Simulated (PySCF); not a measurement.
PySCF job for CH₅ClFNSi, SMILES Cl[Si@H](CN)F, r2SCAN/def2-TZVP. Geometry optimised at PBE0-D3(BJ)/def2-SVP. The structure was generated by enumeration; whether it is a known compound was not checked. One conformer was computed; it need not be the lowest.

```python
import numpy as np
from pyscf import gto, scf, dft, lo
from pyscf.data import radii
from pyscf.prop.polarizability import rks as pol

mol = gto.M(
    atom='''
    N    -2.49502210    0.16027937    0.80100649
    C    -1.45765452   -0.59644794    0.10919599
    Si    0.24413215    0.14195032    0.34364006
    F     0.16454386    1.68453999   -0.16313416
    Cl    1.68449465   -0.81673095   -0.77370491
    H    -2.34271260    0.16776561    1.80766281
    H    -2.50111910    1.13156336    0.49545689
    H    -1.68679798   -0.64337951   -0.96956265
    H    -1.46845071   -1.64609684    0.44925575
    H     0.67500832    0.18314130    1.76519594
    ''',
    basis='def2-TZVP',
    charge=0,
    spin=0,
    max_memory=1600,
    verbose=4,
)
mf = dft.RKS(mol, xc='r2scan').density_fit(auxbasis='def2-universal-jkfit')
mf.grids.level = 4
mf.conv_tol = 1e-10
mf.max_cycle = 100
mf.kernel()
mf.analyze()

# [left out here: the lines that compute and print the populations, bond orders and multipoles]
```

Output:

```
[...]
MO #118 energy= 2.10695957171489   occ= 0
MO #119 energy= 2.12871868887139   occ= 0
MO #120 energy= 2.14940249453959   occ= 0
MO #121 energy= 2.19670222902055   occ= 0
MO #122 energy= 2.22235698353979   occ= 0
MO #123 energy= 2.2567175801705    occ= 0
MO #124 energy= 2.27486428855327   occ= 0
MO #125 energy= 2.28633456689675   occ= 0
MO #126 energy= 2.29596290713636   occ= 0
MO #127 energy= 2.3790296855502    occ= 0
MO #128 energy= 2.39185356689323   occ= 0
MO #129 energy= 2.41412406069529   occ= 0
MO #130 energy= 2.47694049340091   occ= 0
MO #131 energy= 2.48943331167493   occ= 0
MO #132 energy= 2.50345709896023   occ= 0
MO #133 energy= 2.52735026618518   occ= 0
MO #134 energy= 2.55217985230148   occ= 0
MO #135 energy= 2.6012767365408    occ= 0
MO #136 energy= 2.62609225753814   occ= 0
MO #137 energy= 2.68451704467694   occ= 0
MO #138 energy= 2.71143206722251   occ= 0
MO #139 energy= 2.73089151525727   occ= 0
MO #140 energy= 2.78366812103744   occ= 0
MO #141 energy= 2.8299941922798    occ= 0
MO #142 energy= 2.8416414836847    occ= 0
MO #143 energy= 2.97146887375547   occ= 0
MO #144 energy= 3.03192407687628   occ= 0
MO #145 energy= 3.06155643350139   occ= 0
MO #146 energy= 3.10387163891062   occ= 0
MO #147 energy= 3.2586486080588    occ= 0
MO #148 energy= 3.27641687172248   occ= 0
MO #149 energy= 3.30352243583432   occ= 0
MO #150 energy= 3.32467757294834   occ= 0
MO #151 energy= 3.36387915085246   occ= 0
MO #152 energy= 3.38403505319226   occ= 0
MO #153 energy= 3.4294543802214    occ= 0
MO #154 energy= 3.57435669673409   occ= 0
MO #155 energy= 3.60876844838442   occ= 0
MO #156 energy= 3.66594849299925   occ= 0
MO #157 energy= 3.7495734405101    occ= 0
MO #158 energy= 3.87744688937653   occ= 0
MO #159 energy= 3.91791978796438   occ= 0
MO #160 energy= 4.08857196222549   occ= 0
MO #161 energy= 4.1931194870161    occ= 0
MO #162 energy= 4.27609632015851   occ= 0
MO #163 energy= 4.40075013902198   occ= 0
MO #164 energy= 4.4056917388912    occ= 0
MO #165 energy= 4.70552806838139   occ= 0
MO #166 energy= 4.79564314493298   occ= 0
MO #167 energy= 4.86851548923275   occ= 0
MO #168 energy= 5.00572666519299   occ= 0
MO #169 energy= 5.13662799306172   occ= 0
MO #170 energy= 5.15025458524218   occ= 0
MO #171 energy= 5.20661574569042   occ= 0
MO #172 energy= 5.30706098037777   occ= 0
MO #173 energy= 5.58950202835768   occ= 0
MO #174 energy= 5.9008926853257    occ= 0
MO #175 energy= 6.17487834218871   occ= 0
MO #176 energy= 6.27637301913251   occ= 0
MO #177 energy= 6.43596581371229   occ= 0
MO #178 energy= 6.96365170463526   occ= 0
MO #179 energy= 6.96398118695082   occ= 0
MO #180 energy= 6.98415279607631   occ= 0
MO #181 energy= 6.98738861095908   occ= 0
MO #182 energy= 7.01802909147534   occ= 0
MO #183 energy= 7.04223858263851   occ= 0
MO #184 energy= 7.25331201897512   occ= 0
MO #185 energy= 8.39593312688769   occ= 0
MO #186 energy= 8.40108998723427   occ= 0
MO #187 energy= 8.64480689549492   occ= 0
MO #188 energy= 8.67153501383735   occ= 0
MO #189 energy= 8.81781786072382   occ= 0
MO #190 energy= 10.7830052975943   occ= 0
MO #191 energy= 10.7942910585937   occ= 0
MO #192 energy= 10.9456241723806   occ= 0
MO #193 energy= 11.5693317025727   occ= 0
MO #194 energy= 22.2925128786464   occ= 0
MO #195 energy= 24.980102037663    occ= 0
MO #196 energy= 31.9124305139529   occ= 0
MO #197 energy= 56.9794085114725   occ= 0
 ** Mulliken pop on meta-lowdin orthogonal AOs  **
 ** Mulliken pop  **
pop of  0 N 1s            1.99992
pop of  0 N 2s            1.35968
pop of  0 N 3s            0.00428
pop of  0 N 4s            0.00085
pop of  0 N 5s            0.00003
pop of  0 N 2px           1.58255
pop of  0 N 2py           1.28952
pop of  0 N 2pz           1.21615
pop of  0 N 3px           0.02112
pop of  0 N 3py           0.00528
pop of  0 N 3pz           0.00273
pop of  0 N 4px           0.00088
pop of  0 N 4py           0.00068
pop of  0 N 4pz           0.00058
pop of  0 N 3dxy          0.00210
pop of  0 N 3dyz          0.00050
pop of  0 N 3dz^2         0.00184
pop of  0 N 3dxz          0.00199
pop of  0 N 3dx2-y2       0.00239
pop of  0 N 4dxy          0.00016
pop of  0 N 4dyz          0.00007
pop of  0 N 4dz^2         0.00014
pop of  0 N 4dxz          0.00011
pop of  0 N 4dx2-y2       0.00006
pop of  0 N 4f-3          0.00042
pop of  0 N 4f-2          0.00008
pop of  0 N 4f-1          0.00003
pop of  0 N 4f+0          0.00069
pop of  0 N 4f+1          0.00009
pop of  0 N 4f+2          0.00008
pop of  0 N 4f+3          0.00007
pop of  1 C 1s            1.99991
pop of  1 C 2s            1.06703
pop of  1 C 3s            0.00235
pop of  1 C 4s            0.00247
pop of  1 C 5s            0.00020
pop of  1 C 2px           1.08358
pop of  1 C 2py           1.09302
pop of  1 C 2pz           1.09773
pop of  1 C 3px           0.00373
pop of  1 C 3py           0.00241
pop of  1 C 3pz           0.00213
pop of  1 C 4px           0.00228
pop of  1 C 4py           0.00064
pop of  1 C 4pz           0.00058
pop of  1 C 3dxy          0.00169
pop of  1 C 3dyz          0.00210
pop of  1 C 3dz^2         0.00179
pop of  1 C 3dxz          0.00081
pop of  1 C 3dx2-y2       0.00417
pop of  1 C 4dxy          0.00032
pop of  1 C 4dyz          0.00031
pop of  1 C 4dz^2         0.00030
pop of  1 C 4dxz          0.00049
pop of  1 C 4dx2-y2       0.00056
pop of  1 C 4f-3          0.00083
pop of  1 C 4f-2          0.00008
pop of  1 C 4f-1          0.00004
pop of  1 C 4f+0          0.00086
pop of  1 C 4f+1          0.00032
pop of  1 C 4f+2          0.00007
pop of  1 C 4f+3          0.00012
pop of  2 Si 1s           1.99998
pop of  2 Si 2s           1.99976
pop of  2 Si 3s           0.97187
pop of  2 Si 4s           0.00782
pop of  2 Si 5s           0.00028
pop of  2 Si 2px          1.99990
pop of  2 Si 2py          1.99990
pop of  2 Si 2pz          1.99990
pop of  2 Si 3px          0.64165
pop of  2 Si 3py          0.46212
pop of  2 Si 3pz          0.72469
pop of  2 Si 4px          0.01325
pop of  2 Si 4py          0.01201
pop of  2 Si 4pz          0.01301
pop of  2 Si 5px          0.00104
pop of  2 Si 5py          0.00188
pop of  2 Si 5pz          0.00053
pop of  2 Si 6px          0.00007
pop of  2 Si 6py          0.00011
pop of  2 Si 6pz          0.00005
pop of  2 Si 3dxy         0.01483
pop of  2 Si 3dyz         0.01149
pop of  2 Si 3dz^2        0.01425
pop of  2 Si 3dxz         0.00799
pop of  2 Si 3dx2-y2      0.00960
pop of  2 Si 4dxy         0.00294
pop of  2 Si 4dyz         0.00180
pop of  2 Si 4dz^2        0.00315
pop of  2 Si 4dxz         0.00233
pop of  2 Si 4dx2-y2      0.00389
pop of  2 Si 4f-3         0.00112
pop of  2 Si 4f-2         0.00048
pop of  2 Si 4f-1         0.00069
pop of  2 Si 4f+0         0.00110
pop of  2 Si 4f+1         0.00081
pop of  2 Si 4f+2         0.00056
pop of  2 Si 4f+3         0.00139
pop of  3 F 1s            1.99996
pop of  3 F 2s            1.85151
pop of  3 F 3s            0.00197
pop of  3 F 4s            0.00046
pop of  3 F 5s            0.00005
pop of  3 F 2px           1.92327
pop of  3 F 2py           1.79569
pop of  3 F 2pz           1.91349
pop of  3 F 3px           0.00247
pop of  3 F 3py           0.00052
pop of  3 F 3pz           0.00229
pop of  3 F 4px           0.00032
pop of  3 F 4py           0.00131
pop of  3 F 4pz           0.00040
pop of  3 F 3dxy          0.00167
pop of  3 F 3dyz          0.00237
pop of  3 F 3dz^2         0.00107
pop of  3 F 3dxz          0.00021
pop of  3 F 3dx2-y2       0.00286
pop of  3 F 4dxy          0.00027
pop of  3 F 4dyz          0.00043
pop of  3 F 4dz^2         0.00019
pop of  3 F 4dxz          0.00004
pop of  3 F 4dx2-y2       0.00053
pop of  3 F 4f-3          0.00008
pop of  3 F 4f-2          0.00001
pop of  3 F 4f-1          0.00005
pop of  3 F 4f+0          0.00003
pop of  3 F 4f+1          0.00000
pop of  3 F 4f+2          0.00006
pop of  3 F 4f+3          0.00005
pop of  4 Cl 1s           1.99999
pop of  4 Cl 2s           1.99978
pop of  4 Cl 3s           1.85869
pop of  4 Cl 4s           0.00141
pop of  4 Cl 5s           0.00017
pop of  4 Cl 2px          1.99993
pop of  4 Cl 2py          1.99994
pop of  4 Cl 2pz          1.99994
pop of  4 Cl 3px          1.75541
pop of  4 Cl 3py          1.83534
pop of  4 Cl 3pz          1.81521
pop of  4 Cl 4px          0.00211
pop of  4 Cl 4py          0.00130
pop of  4 Cl 4pz          0.00177
pop of  4 Cl 5px          0.00042
pop of  4 Cl 5py          0.00032
pop of  4 Cl 5pz          0.00035
pop of  4 Cl 6px          0.00015
pop of  4 Cl 6py          0.00013
pop of  4 Cl 6pz          0.00013
pop of  4 Cl 3dxy         0.00513
pop of  4 Cl 3dyz         0.00345
pop of  4 Cl 3dz^2        0.00254
pop of  4 Cl 3dxz         0.00633
pop of  4 Cl 3dx2-y2      0.00331
pop of  4 Cl 4dxy         0.00032
pop of  4 Cl 4dyz         0.00025
pop of  4 Cl 4dz^2        0.00026
pop of  4 Cl 4dxz         0.00044
pop of  4 Cl 4dx2-y2      0.00031
pop of  4 Cl 4f-3         0.00029
pop of  4 Cl 4f-2         0.00052
pop of  4 Cl 4f-1         0.00011
pop of  4 Cl 4f+0         0.00022
pop of  4 Cl 4f+1         0.00025
pop of  4 Cl 4f+2         0.00024
pop of  4 Cl 4f+3         0.00018
pop of  5 H 1s            0.76591
pop of  5 H 2s            0.00526
pop of  5 H 3s            0.00358
pop of  5 H 2px           0.00171
pop of  5 H 2py           0.00061
pop of  5 H 2pz           0.00076
pop of  6 H 1s            0.76068
pop of  6 H 2s            0.00568
pop of  6 H 3s            0.00366
pop of  6 H 2px           0.00176
pop of  6 H 2py           0.00085
pop of  6 H 2pz           0.00038
pop of  7 H 1s            0.85718
pop of  7 H 2s            0.00465
pop of  7 H 3s            0.00242
pop of  7 H 2px           0.00015
pop of  7 H 2py           0.00019
pop of  7 H 2pz           0.00063
pop of  8 H 1s            0.85821
pop of  8 H 2s            0.00422
pop of  8 H 3s            0.00233
pop of  8 H 2px           0.00013
pop of  8 H 2py           0.00065
pop of  8 H 2pz           0.00024
pop of  9 H 1s            1.11084
pop of  9 H 2s            0.00450
pop of  9 H 3s            0.00109
pop of  9 H 2px           0.00067
pop of  9 H 2py           0.00029
pop of  9 H 2pz           0.00430
 [note: PySCF takes these on meta-Lowdin orbitals]
 ** Mulliken atomic charges  **
charge of    0N =     -0.49507
charge of    1C =     -0.37293
charge of    2Si =      1.07179
charge of    3F =     -0.50364
charge of    4Cl =     -0.29663
charge of    5H =      0.22218
charge of    6H =      0.22699
charge of    7H =      0.13479
charge of    8H =      0.13422
charge of    9H =     -0.12170
Dipole moment(X, Y, Z, Debye): -0.77781, -0.38852,  1.24295
Mulliken charges [-0.4882 -0.2141  0.6337 -0.3297 -0.2509  0.2192  0.2279  0.1248  0.1203
 -0.0431] spin [0. 0. 0. 0. 0. 0. 0. 0. 0. 0.]
lowdin charges [-0.1581 -0.4704 -0.1351 -0.0111  0.231   0.1515  0.1542  0.1426  0.1403
 -0.0449] spin [0. 0. 0. 0. 0. 0. 0. 0. 0. 0.]
meta_lowdin charges [-0.4951 -0.3729  1.0718 -0.5036 -0.2966  0.2222  0.227   0.1348  0.1342
 -0.1217] spin [0. 0. 0. 0. 0. 0. 0. 0. 0. 0.]
IAO charges [-0.5753 -0.4737  1.2195 -0.5369 -0.3207  0.2555  0.2603  0.1646  0.1639
 -0.1572] spin [0. 0. 0. 0. 0. 0. 0. 0. 0. 0.]
bond order N1-C2: Mayer 0.968, Wiberg (Lowdin) 1.475
bond order N1-Si3: Mayer 0.096, Wiberg (Lowdin) 0.197
bond order C2-Si3: Mayer 1.033, Wiberg (Lowdin) 1.158
bond order Si3-F4: Mayer 1.073, Wiberg (Lowdin) 1.684
bond order Si3-Cl5: Mayer 1.155, Wiberg (Lowdin) 1.842
bond order N1-H6: Mayer 0.938, Wiberg (Lowdin) 0.956
bond order N1-H7: Mayer 0.935, Wiberg (Lowdin) 0.953
bond order C2-H8: Mayer 0.931, Wiberg (Lowdin) 0.857
bond order C2-H9: Mayer 0.934, Wiberg (Lowdin) 0.861
bond order Si3-H10: Mayer 0.934, Wiberg (Lowdin) 0.916
dipole / D [-0.7778 -0.3885  1.2429] traceless quadrupole (Buckingham) / D A [[-5.8985 -2.3097 -0.0858]
 [-2.3097  0.3194  0.7196]
 [-0.0858  0.7196  5.5791]]
ESP charges [-0.8936  0.2263  0.1703 -0.1868 -0.1249  0.3542  0.3656  0.059   0.0381
 -0.0083]
Isotropic polarizability 57.2179327634
Polarizability anisotropy 16.324959112
```

The run converged.

Cost: very roughly 4 core-minutes.
